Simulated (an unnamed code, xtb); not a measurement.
Ligand exchange: SnH4 + BH2(SH) → SnH3(SH) + BH3

Species: SnH4 `[SnH4]`, singlet; BH2(SH), singlet; SnH3(SH), singlet; BH3 (borane) `B`, singlet. The partners trade H for SH: Sn–H and B–SH bonds give way to Sn–SH and B–H.

Shapes, held fixed at every level: PBE0-D4/def2-TZVP. Programs: unnamed code, xtb 6.7.1. The zero-point and thermal change to 298 K, harmonic and unscaled (PBE0-D4/def2-TZVP), is +0.3 kJ/mol.

```csv
level,kind,ΔH(298 K) (kJ/mol),less CCSD(T)/def2-TZVPP,core time (sum over the molecules)
GFN0-xTB,semi-empirical,+21.8,-29.8,–
BHLYP-D4/def2-TZVPP,global hybrid,+41.4,-10.2,5.5 s
PBE0-D4/def2-TZVPP,global hybrid,+54.6,+3.0,5.4 s
r2SCAN0-D4/def2-TZVPP,global hybrid,+52.8,+1.2,9.3 s
B2PLYP/def2-TZVPP,double hybrid,+49.5,-2.1,10 s
MP2/def2-SVP,perturbation theory,+63.2,+11.6,–
CCSD(T)/def2-SVP,coupled cluster or CI,+67.5,+15.9,4.1 s
CCSD(T)/def2-TZVPP,coupled cluster or CI,+51.6,0.0,28 s
```

The highest level, CCSD(T)/def2-TZVPP, gives ΔH(298 K) = +51.6 kJ/mol; the levels span +21.8 to +67.5. The column of differences is taken from that level and isn't an error. No measured value is set beside it here. For atoms past krypton def2 sets carry core potentials with scalar relativity. Correlated rows may include outer-core shells of Sn, which these sets cover unevenly. Core time is wall time times threads, on shared x86 and Arm servers, and rough.

Hardware: 44 timed runs behind this, on 1 to 2 threads of various AMD EPYC, Arm Neoverse and Intel Xeon processors (where recorded). Some hosts were shared with other jobs. The unnamed code was a development build.
